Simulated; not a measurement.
A geometry optimisation was started from the structure below. [C2H8N]+ (intended: SMILES CC[NH3+]), every atom displaced at random, sigma 0.20 A.

```xyz
11

C      1.0736     0.6751    -0.2637
C     -0.1425    -0.4954    -0.3099
N     -1.4314    -0.1546     0.2557
H      2.1866    -0.0220    -0.3714
H      0.8361     0.9244    -1.2688
H      1.2855     1.1448     0.3464
H      0.3613    -1.0573     0.8225
H     -0.1243    -1.4279    -0.7712
H     -1.7880    -0.7832     0.6725
H     -0.8969     0.3484     1.3028
H     -1.3599     0.8477    -0.4148
```
Charge +1, spin multiplicity 1.

Q: What does the optimisation end at, by PBE0-D3(BJ)/def2-TZVP, restricted?

A: After 9 energy evaluations the energy has fallen by 10.53 eV and the intended bonds are there. Against the start: Newly counted as bonds: C1–H4 (1.32 → 1.09 Å), C2–H7 (1.36 → 1.09 Å), N3–H10 (1.28 → 1.02 Å). The end point (Cs): minimum.

Final geometry:
```xyz
11

C      1.1256     0.4595    -0.3468
C      0.1209    -0.6130    -0.0168
N     -1.2062     0.0027     0.3564
H      2.0711    -0.0149    -0.6116
H      0.8122     1.0632    -1.2016
H      1.3167     1.1161     0.5052
H      0.4239    -1.2205     0.8363
H     -0.0776    -1.2731    -0.8613
H     -1.9054    -0.7071     0.5844
H     -1.1076     0.6176     1.1675
H     -1.5736     0.5694    -0.4115
```

Bonds are judged by distance (1.2 times the sum of covalent radii, 1.32 for bridging hydrogen, 1.5 where pieces are held stiffly; atoms across a flat four-ring of two O, N, S or halogen bridges, and doubly bridged s-block atoms, are not joined).
